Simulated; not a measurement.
The numbers below are computed, except where a source is named.
Q: Coulomb parameter of the 5d shell of the iridium ion Ir3+ in the model configuration [Xe] 4f14 5d5 6p1, as a second difference U = [E(n + 0.25) + E(n - 0.25) - 2 E(n)] / (0.25)^2 with all orbitals relaxed. "Bare": the charge of the atom changes with n. "Screened": the 6p shell takes up the change at fixed total charge, which measures U(5d,5d) + U(6p,6p) - 2 U(5d,6p). Code: a radial shooting solver on a logarithmic mesh with Libxc functionals. Model: scalar-relativistic Kohn-Sham, PBE, spin-unpolarised, spherical densities, finite nucleus; Fermi nuclear charge, rms radius 5.4032 fm. Estimate both.

A: U(bare) = 13.234 eV, U(screened by 6p) = 2.206 eV, against the Slater integral F0(5d,5d) = 16.349 eV with frozen orbitals.

Cost: 5 timed runs behind this took 0.14 to 0.15 s of wall time each (median 0.14 s), on one thread (processor not recorded).
